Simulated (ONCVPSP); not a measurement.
Configuration tests for thorium (Th) (ONCV)

ONCVPSP 4.0.1 input, shortened (lines: element, Z, core and valence counts, functional; n l f; lmax; l rc ep ncon nbas qcut; lloc lpopt rc5 dvloc0; l nproj debl; icmod fcfact rcfact), PBE, scalar-relativistic:

```
  Th 90.00   13    4        4      upf
    1    0    2.00
    2    0    2.00
    2    1    6.00
    3    0    2.00
    3    1    6.00
    3    2   10.00
    4    0    2.00
    4    1    6.00
    4    2   10.00
    4    3   14.00
    5    0    2.00
    5    1    6.00
    5    2   10.00
    6    0    2.00
    6    1    6.00
    6    2    3.00
    7    0    1.00
    3
    0    2.90    0.00    4    9    3.50
    1    1.85    0.00    4    9    4.70
    2    4.00    0.00    4    9    4.40
    3    4.20    0.09    4    7    2.60
    4    5    1.40    0.00
    0    2    3.30
    1    2    2.10
    2    2    1.70
    3    2    3.10
    0    0.00    0.00
```

In the f channel the program set the typed energies aside and used -0.104, 2.996 Ha.

Energies are relative to the spin-unpolarised reference configuration 6s2 6p6 6d3 7s1; without spin polarisation the order of configurations can differ from experiment.

| valence configuration | charge | ΔE all-electron (eV) | error AE − PS (meV) |
| --- | --- | --- | --- |
| 6s2 6p6 6d2 7s2 | 0 | -1.418 | -6.6 |
| 6s2 6p6 6d2 7s1 | +1 | 5.468 | -0.8 |

(1) What are ΔE and the potential's error for 6s2 6p6 6d3 7s0?

(2) What are ΔE and the potential's error for 6s2 6p6 6d2 7s0?

Levels in the configuration 6s2 6p6 6d3 7s0:

```
level  all-electron (eV)  pseudo (eV)
   6s            -50.550      -50.620
   6p            -28.117      -28.125
   6d             -7.820       -7.815
```

Note: ghosts flagged at negative energy: s at -69.3 eV; GHOST(+) flagged for p at 57.3 eV, d at 79.4 eV, f at 93.6 eV. A true bound ghost makes a file unfit for plane-wave use.

Answers

(1) ΔE = 6.381 eV all-electron; the error (AE − PS) is -7.2 meV.

(2) ΔE = 17.652 eV all-electron; the error (AE − PS) is -2.6 meV.

Run time: the ONCVPSP run behind this took 5.4 s of wall time on one thread (processor not recorded).
